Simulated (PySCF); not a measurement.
Compound: CH7O2PSi2.
SMILES: `O=C(O)[SiH2][SiH2]P`

Jobs on this species (13 atoms, 72 electrons) with PySCF (density fitting). Hardware of each: one thread, Arm Neoverse V2 (aarch64), no GPU (shared host). Times come from a shared host and carry two figures at best. Peak memory is the resident size of the whole Python process, interpreter and libraries included.

Question: Rank these jobs by wall time, shortest first.
A. mPW1PW91/pcSseg-1; shieldings; 158 basis functions
B. PBE0/pcSseg-0; shieldings, charges and field gradients; 80 basis functions
C. PBE0/aug-cc-pVDZ; shieldings, charges and field gradients; 213 basis functions

Answer: B (6.9 s), A (17 s), C (32 s).

All jobs:

```tsv
level and settings	work	basis functions	SCF cycles	wall time	peak memory
PBE0/pcSseg-0	shieldings, charges and field gradients	80	13	6.9 s	0.48 GiB
PBE0/def2-SVP	shieldings, charges and field gradients	131	13	12 s	0.72 GiB
B97-2/pcSseg-1	shieldings	158	14	16 s	0.88 GiB
mPW1PW91/pcSseg-1	shieldings	158	13	17 s	0.86 GiB
wB97X-D/pcSseg-1	shieldings	158	14	23 s	0.88 GiB
BHandHLYP/pcSseg-1	shieldings	158	13	24 s	0.86 GiB
CAM-B3LYP/pcSseg-1	shieldings	158	13	27 s	0.92 GiB
PBE0/aug-cc-pVDZ	shieldings, charges and field gradients	213	14	32 s	0.99 GiB
PBE0/IGLO-III	shieldings, charges and field gradients	307	14	49 s	1.1 GiB
```

What do all jobs in the table cost together?

About 3.4 min; the longest takes about 24 % of that, and about 7.1 times as long as the shortest.
